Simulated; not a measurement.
Results of a calculation; reference values are marked as such.
S15+, configuration 1s0.5 2s0.5 (fractional occupations, a model configuration).

Level of theory: non-relativistic Kohn-Sham, exchange-only r2SCAN, spin-polarised, spherical densities, point nucleus; open shells are filled with parallel spins first; meta-GGA in the generalised Kohn-Sham scheme (a radial shooting solver on a logarithmic mesh with Libxc functionals).

Energy parts (hartree):
total: -80.17328
kinetic: 80.17328
electron-nucleus: -160.16909
Hartree: 2.38461
exchange: -2.56209

Orbitals (lengths in bohr, moments of r in powers of bohr; r(max) is where P^2 peaks):
\begin{tabular}{lrrrrr}
orbital & occ. & eigenvalue (hartree) & r(max) & <1/r> & <r^2> \\ \hline
1s up & 0.5 & -126.7365 & 0.06216 & 16.09 & 0.01159 \\
2s up & 0.5 & -30.63017 & 0.3302 & 3.929 & 0.1673 \\
2p up & 0 & -30.10957 & 0.2555 & 3.913 & 0.1229 \\
3s up & 0 & -12.49702 & 0.8096 & 1.792 & 0.8209 \\
\end{tabular}

The highest occupied level is 2s up at -833.49 eV. The density falls to 0.001 e/bohr^3 at r = 0.95 bohr. The electron density at the nucleus is 738.9 e/bohr^3. Virial ratio -V/T = 2.00000. Spin moment in Bohr magnetons: 1.

Cost: the run behind this took 0.04 s of wall time on one thread (processor not recorded).
